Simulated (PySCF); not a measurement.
Mapped SMILES: `[CH3:1][C:2]#[C:3][GeH2:4][GeH2:5][GeH3:6]`. Hydrogens are named by the atom that carries them.

Geometry: PBE0-D3(BJ)/def2-SVP; GIAO shifts from PySCF 2.14, gas phase, non-relativistic, averaged over equivalent atoms.

At PBE0/pcSseg-1 (224 basis functions, 51 s wall time on 1 thread of an Arm Neoverse V2, shared host):
```json
{"atoms": "C2", "δ (ppm)": "115.1"}
{"atoms": "C3", "δ (ppm)": "78.8"}
{"atoms": "C1", "δ (ppm)": "5.9"}
{"atoms": "Ge4", "δ (ppm)": "-261.9"}
{"atoms": "Ge6", "δ (ppm)": "-322.9"}
{"atoms": "Ge5", "δ (ppm)": "-329.2"}
{"atoms": "H(Ge4)", "δ (ppm)": "4.42"}
{"atoms": "H(Ge6)", "δ (ppm)": "3.73"}
{"atoms": "H(Ge5)", "δ (ppm)": "3.58"}
{"atoms": "H(C1)", "δ (ppm)": "1.93"}
```

Chemical shifts δ = σref − σ; ¹³C (σ = 184.41 ppm), ¹H (σ = 31.27 ppm) against TMS; ⁷³Ge (σ = 1330.28 ppm) against GeMe4, all at this level.

Problem. Estimate the result of repeating the calculation with WP04/pcSseg-1.

Solution. 
```tsv
atoms	δ at WP04/pcSseg-1	change
C2	107.4	-7.7
C3	76.0	-2.8
C1	8.2	+2.3
Ge4	-234.5	+27.4
Ge6	-274.8	+48.1
Ge5	-266.8	+62.4
H(Ge4)	3.92	-0.50
H(Ge6)	3.29	-0.44
H(Ge5)	3.15	-0.43
H(C1)	1.91	-0.02
```

Referencing at the same level of theory: TMS for ¹³C (σref 172.44), ¹H (σref 31.56); ⁷³Ge (σref 1276.28) vs GeMe4.

The largest change is at Ge5 (germanium bonded to 2 Ge, 2 H). Cost: 224 basis functions, 47 s wall time on 1 thread of an Arm Neoverse V2, shared host. The order of the carbon signals is the same at both levels.

Relativistic effects, spin–orbit coupling among them, are left out; they matter for Ge and for the light atoms bonded to it.
